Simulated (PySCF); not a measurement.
## Telling isomers of C$_{5}$H$_{14}$OSi$_{3}$ apart by NMR

Level of theory: NMR shieldings at PBE0/pcSseg-1/GIAO, geometry from GFN2-xTB, in PySCF 2.14 (relativity neglected, one conformer, in vacuum, rapidly exchanging positions averaged).

Scale: $^{1}$H and $^{13}$C against TMS (reference shieldings calculated alike). Where no couplings were computed, multiplicities follow the n + 1 count of equivalent neighbours, and m marks all less simple cases (inequivalent or close neighbours, rings, F or P nearby). Shifts are as computed. Against solution values, carbons near 30 ppm lie about +3 ppm off and those near 130 ppm about +5 ppm. Of 1309 compounds with measured shifts, 239 miss one by over three times the rms of a fit or turn the order of signals round; such compounds aren't used in these exercises.

(1) Tabulate the signals of `C#C[SiH2][SiH2]O[Si](C)(C)C`, `CCOC1=C[SiH2]C1([SiH3])[SiH3]`, `C=C(C)/C(=C/[SiH3])[SiH2]O[SiH3]` and their relative energies.

(2) What is the quickest way to tell C#C[SiH2][SiH2]O[Si](C)(C)C from CCOC1=C[SiH2]C1([SiH3])[SiH3]?

(3) What is the quickest way to tell C#C[SiH2][SiH2]O[Si](C)(C)C from C=C(C)/C(=C/[SiH3])[SiH2]O[SiH3]?

(4) What is the quickest way to tell CCOC1=C[SiH2]C1([SiH3])[SiH3] from C=C(C)/C(=C/[SiH3])[SiH2]O[SiH3]?

Results:

(1) 
```json
{"SMILES": "C#C[SiH2][SiH2]O[Si](C)(C)C", "carbon types": "1×C 1×CH 3×CH3", "δC": "106.8, 84.6, 3.1", "δH": "5.64 (t, 2H), 4.28 (m, 2H), 1.96 (t, 1H), 0.15 (s, 9H)", "E rel. (kcal/mol)": "0.0"}
{"SMILES": "CCOC1=C[SiH2]C1([SiH3])[SiH3]", "carbon types": "2×C 1×CH 1×CH2 1×CH3", "δC": "179.3, 84.3, 66.3, 16.8, 13.0", "δH": "4.55 (m, 2H), 4.12 (s, 6H), 4.00 (q, 2H), 3.91 (t, 1H), 1.47 (t, 3H)", "E rel. (kcal/mol)": "56.9"}
{"SMILES": "C=C(C)/C(=C/[SiH3])[SiH2]O[SiH3]", "carbon types": "2×C 1×CH 1×CH2 1×CH3", "δC": "177.6, 165.7, 142.3, 116.3, 26.3", "δH": "7.04 (q, 1H), 5.37 (s, 2H), 5.05 (s, 3H), 5.01 (m, 1H), 4.97 (m, 1H), 4.28 (d, 3H), 1.85 (s, 3H)", "E rel. (kcal/mol)": "23.1"}
```

Energies are electronic energies at PBE0/pcSseg-1 on these geometries, without zero-point or thermal terms, each for the one conformer computed, which needn't be the lowest.

(2) Count the carbon signals: 3 against 5. The first has an alkyne carbon (C) at 84.6 ppm, the second an alkene carbon bearing oxygen (C) at 179.3 ppm. Their most deshielded carbons lie at 106.8 and 179.3 ppm. In the proton spectra the most deshielded non-exchanging signals are 5.64 (t, 2H) and 4.55 (m, 2H).

(3) Count the carbon signals: 3 against 5. The first has an alkyne carbon (C) at 84.6 ppm, the second a fully substituted alkene carbon (C) at 177.6 ppm. Their most deshielded carbons lie at 106.8 and 177.6 ppm. In the proton spectra the most deshielded non-exchanging signals are 5.64 (t, 2H) and 7.04 (q, 1H).

(4) Both give the same number of carbon signals, with the same numbers of each carbon type, so the positions decide. The first has an allylic fully substituted sp3 carbon bonded to 3 Si (C) at 13.0 ppm, the second an alkene CH at 142.3 ppm. Their most deshielded carbons lie at 179.3 and 177.6 ppm. In the proton spectra the most deshielded non-exchanging signals are 4.55 (m, 2H) and 7.04 (q, 1H).

Cost: 3 timed runs behind this (PBE0/pcSseg-1 NMR shielding; inputs of 23 atoms) took 74 s to 2.3 min of wall time each, on one thread of Arm Neoverse N1 or Arm Neoverse V1. The hosts were shared with other jobs, which can slow a run.
